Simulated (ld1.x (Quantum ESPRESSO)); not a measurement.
# Building the ultrasoft potential for Sr (PBE, scalar-relativistic).

Input for ld1.x (Quantum ESPRESSO) 7.5:

```
&input
   title='Sr', zed=38., rel=1, dft='PBE', iswitch=3,
   config='[Kr] 4d0 5s2 5p0',
   nld=3, rlderiv=4.05, eminld=-5.0, emaxld=5.0, deld=0.02
 /
 &inputp
   pseudotype=3, tm=.true., lloc=-1, rcloc=2.15,
   nlcc=.true., new_core_ps=.true.,
   which_augfun='PSQ', rmatch_augfun_nc=.true.,
   file_pseudopw='Sr.UPF', file_wfcaegen='ae.wfc', file_wfcncgen='nc.wfc', file_beta='beta', file_chi='chi', file_wfcusgen='us.wfc'
 /
6
4S  1  0   2.00   0.00  1.95  2.65  0.0
5S  2  0   2.00   0.00  1.95  2.65  0.0
4P  2  1   6.00   0.00  2.50  2.70  0.0
5P  3  1   0.00   0.00  2.50  2.70  0.0
4D  3  2   0.00   0.00  2.95  3.75  0.0
4D  3  2   0.00   3.10  2.95  3.75  0.0
 &test
   configts(1)='4s2 4p6 4d0 5s2 5p0'
 /
```

Command:

```bash
ld1.x < Sr.in > Sr.out
```

Resulting log (shortened: banner, matrices, multipoles, cross overlaps and the repeated all-electron block are left out):

```
Program LD1 v.7.5
     --------------------------- All-electron run ----------------------------

     Sr
     scalar relativistic calculation

     atomic number is 38.00
     dft =PBE   lsd =0 sic =0 latt =0  beta=0.20 tr2=1.0E-14
     Exchange-correlation= PBE
                           (   1   4   3   4   0   0   0)
     mesh =1221 r(mesh) = 100.72700 a.u. xmin = -7.00 dx = 0.01250
     1 Ry =  13.60569312 eV, c = 137.03599908

     n l     nl                  e(Ry)          e(Ha)          e(eV)
     1 0     1S 1( 2.00)     -1171.3786      -585.6893    -15937.4181
     2 0     2S 1( 2.00)      -158.6122       -79.3061     -2158.0285
     2 1     2P 1( 6.00)      -140.9331       -70.4665     -1917.4921
     3 0     3S 1( 2.00)       -24.5324       -12.2662      -333.7798
     3 1     3P 1( 6.00)       -18.8270        -9.4135      -256.1538
     4 0     4S 1( 2.00)        -3.0061        -1.5030       -40.9001
     4 1     4P 1( 6.00)        -1.6774        -0.8387       -22.8219
     3 2     3D 1(10.00)        -9.4090        -4.7045      -128.0157
     4 2     4D 1( 0.00)        -0.0942        -0.0471        -1.2814
     5 0     5S 1( 2.00)        -0.2592        -0.1296        -3.5260
     5 1     5P 1( 0.00)        -0.0944        -0.0472        -1.2843

     final scf error:  6.2E-15 reached in  32 iterations

     Etot =   -6358.990249 Ry,   -3179.495124 Ha,  -86518.469900 eV

     Ekin =    6521.055645 Ry,    3260.527822 Ha,   88723.481941 eV
     Encl =  -15314.343636 Ry,   -7657.171818 Ha, -208362.259894 eV
     Eh   =    2644.142363 Ry,    1322.071181 Ha,   35975.389561 eV
     Exc  =    -209.844620 Ry,    -104.922310 Ha,   -2855.081508 eV

     normalization and overlap integrals

     s(1S/1S) =  1.000000  <r> =   0.0392  <r2> =    0.0021  r(max) =   0.0257
     s(2S/2S) =  1.000000  <r> =   0.1725  <r2> =    0.0351  r(max) =   0.1459
     s(2P/2P) =  1.000000  <r> =   0.1504  <r2> =    0.0277  r(max) =   0.1165
     s(3S/3S) =  1.000000  <r> =   0.4920  <r2> =    0.2779  r(max) =   0.4382
     s(3P/3P) =  1.000000  <r> =   0.4985  <r2> =    0.2901  r(max) =   0.4328
     s(4S/4S) =  1.000000  <r> =   1.3570  <r2> =    2.0936  r(max) =   1.1911
     s(4P/4P) =  1.000000  <r> =   1.5674  <r2> =    2.8342  r(max) =   1.3330
     s(3D/3D) =  1.000000  <r> =   0.4983  <r2> =    0.3028  r(max) =   0.3772
     s(4D/4D) =  1.000000  <r> =   3.5366  <r2> =   16.3130  r(max) =   2.1168
     s(5S/5S) =  1.000000  <r> =   4.3329  <r2> =   21.4037  r(max) =   3.7151
     s(5P/5P) =  1.000000  <r> =   5.9219  <r2> =   40.4549  r(max) =   4.8303

     ------------------------ End of All-electron run ------------------------

     --------------------- Generating US pseudopotential ---------------------

      Generating local potential from pseudized AE potential:
      Matching radius rcloc =   2.1500

      Local pseudo, rcloc= 2.143 Estimated cut-off energy=     5.41 Ry

      Computing core charge for nlcc:

       r > 0.88 : true rho core
      Core charge pseudized with two Bessel functions
      Integrated core pseudo-charge :  13.83
      Wfc-us  4S rcutus= 2.618  Estimated cut-off energy=     8.31 Ry
      Wfc-us  5S rcutus= 2.618  Estimated cut-off energy=    17.05 Ry
      Wfc-us  4P rcutus= 2.684  Estimated cut-off energy=    11.90 Ry
      Wfc-us  5P rcutus= 2.684  Estimated cut-off energy=    22.32 Ry
      Wfc-us  4D rcutus= 3.715  Estimated cut-off energy=     8.24 Ry
      Wfc-us  4D rcutus= 3.715  Estimated cut-off energy=    12.22 Ry

     Q pseudized with Bessel functions
     Expected ecutrho=      97.2751 due to l1=  0   l2=  2

     ------------------- End of pseudopotential generation -------------------

     Computing logarithmic derivative in   4.02967
     Computing logarithmic derivative in   4.02967
     Computing the partial wave expansion
     R is outside the sphere for l=    0 j= 0.00
     R is outside the sphere for l=    0 j= 0.00
     R is outside the sphere for l=    1 j= 0.00
     R is outside the sphere for l=    1 j= 0.00
     R is outside the sphere for l=    2 j= 0.00
     R is outside the sphere for l=    2 j= 0.00

     ---------------------- Testing the pseudopotential ----------------------

     Sr
     scalar relativistic calculation

     atomic number is 38.00   valence charge is 10.00
     dft =PBE   lsd =0 sic =0 latt =0  beta=0.20 tr2=1.0E-14
     mesh =1221 r(mesh) = 100.72700 xmin = -7.00 dx = 0.01250

     n l     nl             e AE (Ry)        e PS (Ry)    De AE-PS (Ry)
     1 0     4S   1( 2.00)       -3.00610       -3.00612        0.00002
     2 1     4P   1( 6.00)       -1.67738       -1.67740        0.00001
     3 2     4D   1( 0.00)       -0.09418       -0.09418        0.00000
     2 0     5S   1( 2.00)       -0.25916       -0.25916       -0.00000
     3 1     5P   1( 0.00)       -0.09440       -0.09439       -0.00000

     eps = 2.0E-15  iter =  6

     Etot =   -6358.990249 Ry,   -3179.495124 Ha,  -86518.469900 eV
     Etotps =  -105.391481 Ry,     -52.695740 Ha,   -1433.924146 eV

     Ekin =      13.765563 Ry,       6.882782 Ha,     187.290029 eV
     Encl =    -121.279581 Ry,     -60.639790 Ha,   -1650.092754 eV
     Ehrt =      48.604141 Ry,      24.302070 Ha,     661.293026 eV
     Ecxc =     -53.388653 Ry,     -26.694327 Ha,    -726.389632 eV
     (Ecc =     -42.068000 Ry,     -21.034000 Ha,    -572.364292 eV)
     Epseu=       6.907049 Ry,       3.453524 Ha,      93.975185 eV

     ---------------------- End of pseudopotential test ----------------------
```

The ghost test of this file was not conclusive. Its overlap operator is not positive definite in a basis up to 400 Ry (lowest eigenvalue p -0.89), so the file is unfit for use: the generalised eigenproblem breaks down once the basis is large enough, and its test numbers describe a broken file.

Generation and configuration tests took about 2.1 s on one core of a shared server CPU.

Transferability test of the new file with ld1.x, input:

```
&input
   title='Sr', zed=38., rel=1, dft='PBE', iswitch=2,
   config='[Kr] 4d0 5s2 5p0'
 /
 &test
   file_pseudo='Sr.UPF', nconf=8,
   configts(1)='4s2 4p6 4d0 5s2 5p0',
   configts(2)='4s2 4p6 4d0 5s1 5p0',
   configts(3)='4s2 4p6 4d0 5s0 5p0',
   configts(4)='4s2 4p6 4d0 5s1.5 5p0',
   configts(5)='4s2 4p5 4d0 5s2 5p0',
   configts(6)='4s2 4p6 4d1 5s0 5p0',
   configts(7)='4s2 4p6 4d0 5s0 5p1',
   configts(8)='4s2 4p6 4d0 5s1 5p1'
 /
```

```bash
ld1.x < Sr.test.in > Sr.test.out
```

Pseudopotential blocks of its output, shortened (energy terms left out):

```
     ---------------------- Testing the pseudopotential ----------------------

     n l     nl             e AE (Ry)        e PS (Ry)    De AE-PS (Ry)
     1 0     4S   1( 2.00)       -3.00610       -3.00612        0.00002
     2 1     4P   1( 6.00)       -1.67738       -1.67740        0.00001
     3 2     4D   1( 0.00)       -0.09418       -0.09418        0.00000
     2 0     5S   1( 2.00)       -0.25916       -0.25916       -0.00000
     3 1     5P   1( 0.00)       -0.09440       -0.09439       -0.00000

     eps = 2.0E-15  iter =  6

     Etot =   -6358.990249 Ry,   -3179.495124 Ha,  -86518.469900 eV
     Etotps =  -105.391481 Ry,     -52.695740 Ha,   -1433.924146 eV

     ---------------------- End of pseudopotential test ----------------------
```

The test run then stopped with an error in chargeps: “negative rho”.
